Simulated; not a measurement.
Reactions of CH6GeS, SMILES `[CH3][GeH2][SH]`.

Calculated with an electronic-structure code (gas phase, PBE0-D4/def2-TZVP geometries, no zero-point term in ΔE). CBS: MP2 limit from def2 TZ/QZ plus the TZ coupled-cluster correction, frozen cores. This one scheme is used for every species, atoms too. DFT in def2-TZVPP. No spin–orbit coupling; open shells (•) take unrestricted orbitals. Spin–orbit coupling would lower the free atoms: a little for F. Bonds to Ge, Se are less sure, by a few kJ/mol each and by 10 to 20 or more in all where they break to atoms, as the def2 sets lack core-valence functions. Scalar relativity is left out up to krypton. Each species was taken in one conformer, which may not be the lowest.

| reaction | PBE-D4 (eV) | ωB97M-V (eV) | CCSD(T)/CBS(def2) (eV) |
| --- | --- | --- | --- |
| `[CH3][GeH2][SH]` + H₂Se → `[CH3][GeH2][SeH]` + H₂S | -0.13 | -0.13 | -0.15 |
| `[CH3][GeH2][SH]` + `OCS` → `COCS` + `[SH][GeH3]` | 0.59 | 0.63 | 0.69 |
| `[CH3][GeH2][SH]` + CH₃SH → `C[S][GeH2][CH3]` + H₂S | -0.01 | 0.01 | -0.01 |
| `[CH3][GeH2][SH]` + `O[SiH3]` → `[SiH3][O][GeH2][SH]` + CH₄ | -0.61 | -0.66 | -0.65 |
| `[CH3][GeH2][SH]` + F• → `[CH3][GeH][SH]`• + H–F | -2.59 | -2.28 | -2.32 |
| `[CH3][GeH2][SH]` + `[OH]`• → `[CH3][GeH][SH]`• + H₂O | -1.84 | -1.63 | -1.64 |
| `[CH3][GeH2][SH]` + `C#CF` → `[CH3][GeH2][C]#CF` + H₂S | 0.27 | 0.23 | 0.22 |
| `[CH3][GeH2][SH]` + `O[Si](O)(Cl)Cl` → `CO[Si](O)(Cl)Cl` + `[SH][GeH3]` | 0.86 | 0.87 | 0.92 |
| `[CH3][GeH2][SH]` + `[BH2][AlH2]` → `[CH3][GeH2][BH][AlH2]` + H₂S | 0.40 | 0.50 | 0.45 |

Largest T1 diagnostic: 0.013, for `C#CF`.

Wall-clock times of runs on species here (2 to 12 atoms): PBE-D4/def2-TZVPP single point (22 runs), 0.2 to 3.4 s each on 2 to 4 threads, plus one NVIDIA H100 GPU for one of the runs; PBE0-D4/def2-TZVP vibrational analysis (18 runs), 0.8 to 91 s each on 2 to 4 threads. They ran on various AMD EPYC, Arm Neoverse and Intel Xeon processors (where recorded). Some hosts and some GPUs were shared with other jobs. The program was a development build.
